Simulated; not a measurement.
Q: Species: the radium ion Ra2+. Configuration: [Rn]. Method: Dirac Kohn-Sham, PBEsol, spin-unpolarised, spherical densities, finite nucleus; Fermi nuclear charge, rms radius 5.7211 fm; computed with a radial shooting solver on a logarithmic mesh with Libxc functionals. Some entries of the table are withheld. Estimate them.

orbital,occ.,eigenvalue (eV),r(max) (bohr)
1s1/2,2,-103878.5,0.008787
2s1/2,2,-19083.18,0.05192
2p1/2,2,(1),0.03743
2p3/2,4,(2),0.04586
3s1/2,2,-4741.926,0.1463
3p1/2,2,-4423.992,0.1357
3p3/2,4,-3724.502,0.1525
3d3/2,4,-3206.911,0.1177
3d5/2,6,-3061.784,0.1222
4s1/2,2,-1171.941,0.3266
4p1/2,2,-1030.164,0.3229
4p3/2,4,-851.9950,0.3562
4d3/2,4,-622.2382,0.3450
4d5/2,6,-589.1318,0.3548
4f5/2,6,-288.2845,0.3058
4f7/2,8,-280.0527,0.3101
5s1/2,2,-253.4196,0.6898
5p1/2,2,(3),0.7140
5p3/2,4,(4),0.7868
5d3/2,4,-84.4678,(5)
5d5/2,6,-78.9056,(6)
6s1/2,2,(7),1.520
6p1/2,2,-32.9360,1.685
6p3/2,4,-27.1293,1.889

A: 
(1) 2p1/2 eigenvalue (eV): -18390.30
(2) 2p3/2 eigenvalue (eV): -15316.96
(3) 5p1/2 eigenvalue (eV): -200.5606
(4) 5p3/2 eigenvalue (eV): -161.3752
(5) 5d3/2 r(max) (bohr): 0.8679
(6) 5d5/2 r(max) (bohr): 0.8933
(7) 6s1/2 eigenvalue (eV): -47.0165

Time and hardware: the run behind this took 0.16 s on one thread (processor not recorded).
